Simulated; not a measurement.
Species: the molybdenum ion Mo7+. Configuration: [Ar] 3d10 4s2 4p5 (the NIST ground configuration).

Calculated with a radial shooting solver on a logarithmic mesh with Libxc functionals: scalar-relativistic Kohn-Sham, PBE, spin-polarised, spherical densities, finite nucleus; open shells are filled with parallel spins first (spin-orbit coupling, left out, can overturn this in heavy ions); Fermi nuclear charge, rms radius 4.4091 fm.

Energy parts (eV):
| part | energy |
|---|---|
| total | -109830.216 |
| kinetic | 113258.209 |
| electron-nucleus | -260866.637 |
| Hartree | 41043.502 |
| exchange-correlation | -3265.289 |

Orbitals (lengths in bohr, moments of r in powers of bohr; <r^-3> diverges for s and p1/2):
orbital  occ.  eigenvalue (eV)  <r^-3>      <r>
1s up       1        -19932.88       -  0.03517
1s down     1        -19932.68       -  0.03517
2s up       1        -2910.642       -   0.1537
2s down     1        -2910.528       -   0.1537
2p up       3        -2613.948    2552   0.1339
2p down     3        -2613.760    2551   0.1339
3s up       1        -585.3269       -   0.4282
3s down     1        -585.1085       -   0.4281
3p up       3        -488.0480   426.5   0.4296
3p down     3        -487.8005   426.5   0.4295
3d up       5        -329.9736   56.80   0.4133
3d down     5        -329.7099   56.84   0.4131
4s up       1        -165.0259       -    1.048
4s down     1        -163.5489       -    1.049
4p up       3        -136.8795   74.14    1.128
4p down     2        -135.4222   74.09    1.129
4d up       0         -94.4509   7.801    1.317
4d down     0         -93.1537   7.719    1.324
5s up       0         -71.4769       -    2.133
5s down     0         -70.9697       -    2.140
5p up       0         -61.8596   21.77    2.317
5p down     0         -61.4028   21.67    2.326
4f up       0         -55.5169  0.5817    1.755
4f down     0         -54.5891  0.5641    1.780

The highest occupied level is 4p down at -135.42 eV. The density falls to 0.001 e/bohr^3 at r = 2.48 bohr. Summed over all electrons, <r^2> = 13.62 bohr^2, which gives a Langevin (diamagnetic) susceptibility term of -10.8 x 10^-6 cm^3/mol. Spin moment in Bohr magnetons: 1. The electron density at the nucleus is 9.272e+04 e/bohr^3 (large components only). For comparison, the ionisation energy in NIST's Atomic Spectra Database is 144 eV (measured). In exact Kohn-Sham theory the highest level is minus the ionisation energy, but local and semilocal functionals leave it too shallow, through self-interaction and a potential that decays too fast; potentials with the right tail come closer. The spin density at the nucleus is -0.5720 e/bohr^3 (1s -0.5122, 2s 0.1266, 3s 0.1599, 4s -0.3463).

The calculation behind this needed 0.26 s on one thread (processor not recorded).
